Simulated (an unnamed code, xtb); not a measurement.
**C2H2I−: which of two structures lies lower**

Structure a: a triplet given by its coordinates. Structure b: `C=[C-]I`, a singlet. Both are isolated ions in the gas phase, relaxed with r2SCAN-D4/def2-SVPD.

a (Å):

```xyz
5

C    -1.1786    1.1215    0.2016
C     1.2812   -0.2422   -2.1233
I     0.1835   -0.6000   -0.2163
H    -2.1219    0.5437    0.3424
H    -0.8296    1.3493    1.2359
```

Close contacts (Å): C1–I3 2.23, C2–I3 2.23, C1–H4 1.12, C1–H5 1.12.

b (Å):

```yaml
atoms:
  - { symbol: C, position_ang: [-1.7979, 0.1464, 0.4431] }
  - { symbol: C, position_ang: [-0.6364, 0.7055, 0.0637] }
  - { symbol: I, position_ang: [0.9032, 0.4541, 1.9091] }
  - { symbol: H, position_ang: [-2.5866, 0.2012, -0.3273] }
  - { symbol: H, position_ang: [-2.0766, -0.3468, 1.3835] }
```

Problem. Estimate E(b) − E(a) at the level CCSD(T)/def2-SVPD + ΔMP2/def2-TZVPPD.

Solution. Calculated at CCSD(T)/def2-SVPD + ΔMP2/def2-TZVPPD: E(b) − E(a) = −124.4 kcal/mol, so structure b lies lower.

The same difference at several levels:

| level | geometry | E(b) − E(a) (kcal/mol) | departure from the last row (kcal/mol) | job, with rough time for the two |
| --- | --- | --- | --- | --- |
| r2SCAN-D4/def2-SVPD | r2SCAN-D4/def2-SVPD | −126.2 | −1.8 | optimisation, 1.7 min |
| HF/def2-SVPD | r2SCAN-D4/def2-SVPD | −115.0 | +9.4 | part of the CCSD(T) run |
| MP2/def2-SVPD | r2SCAN-D4/def2-SVPD | −137.6 | −13.3 | part of the CCSD(T) run |
| CCSD(T)/def2-SVPD | r2SCAN-D4/def2-SVPD | −131.0 | −6.7 | single point |
| CCSD(T)/def2-SVPD + ΔMP2/def2-TZVPPD | r2SCAN-D4/def2-SVPD | −124.4 |  | single point, 74 s |

None of the levels shown reverses the order. The largest departure from CCSD(T)/def2-SVPD + ΔMP2/def2-TZVPPD is that of MP2/def2-SVPD, 13.3 kcal/mol. Levels run at GFN2-xTB geometries aren't shown. The last row adds to CCSD(T) the change of the MP2 difference between the two basis sets, here +6.7 kcal/mol, a large step that makes the value less sure. The triplet state of a needn't be its ground state.

With harmonic frequencies from r2SCAN-D4/def2-SVPD (ideal gas, rigid rotor, one conformer each, 298.15 K, 1 atm): on the last row, ΔE + ΔZPE = −121.8, ΔH = −122.4, ΔG = −120.5 kcal/mol.

Open shells are spin-unrestricted. The correlated steps freeze 6 core orbitals; the filled d shell of I is correlated, in a basis made for valence electrons. Atoms past krypton carry core potentials in the def2 sets and no spin–orbit term is included. ΔG holds the spin degeneracy. Programs: unnamed code; the last row on 1 thread of Arm Neoverse V1 on a shared host.
